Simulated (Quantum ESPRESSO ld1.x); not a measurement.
Fr65+, configuration [Ar] 3d4 (the NIST ground configuration). Calculated with ld1.x of Quantum ESPRESSO 7.5: non-relativistic Kohn-Sham, LDA (Slater exchange, VWN5 correlation), spin-unpolarised, spherical densities, point nucleus; relativity is left out, which matters for an element this heavy.

Normalised radial functions P(r) = r R(r), r in bohr:

r              1s       3s      3d
0.0008886  1.3257   0.2254  0.0000
0.001233   1.7860   0.3035  0.0001
0.001712   2.3782   0.4034  0.0002
0.002377   3.1159   0.5269  0.0005
0.0033     3.9922   0.6708  0.0013
0.004581   4.9583   0.8225  0.0033
0.006359   5.8984   0.9523  0.0085
0.008757   6.5975   1.0055  0.0207
0.01216    6.8225   0.9031  0.0502
0.01688    6.2974   0.5459  0.1176
0.02343    4.9672  -0.1172  0.2621
0.03252    3.1524  -0.9732  0.5461
0.04514    1.4814  -1.6140  1.0379
0.06267    0.4596  -1.3967  1.7420
0.0863     0.0845  -0.0128  2.4564
0.1198     0.0068   1.9205  2.7945
0.1663     0.0002   2.7895  2.3413
0.2309     0.0000   1.9386  1.2920
0.3205     0.0000   0.6531  0.4006
0.4449     0.0000   0.0895  0.0557

1s: eigenvalue -94086 eV, 0 radial nodes, <r> = 0.0174 bohr, 90 % of the charge inside 0.0309 bohr. 3s: eigenvalue -7833.0 eV, 2 radial nodes at r = 0.0223, 0.0865 bohr, <r> = 0.173 bohr, 90 % of the charge inside 0.250 bohr. 3d: eigenvalue -7278.5 eV, 0 radial nodes, <r> = 0.141 bohr, 90 % of the charge inside 0.214 bohr.

Run time: the run behind this took 1.1 s (wall time) on one thread (processor not recorded).
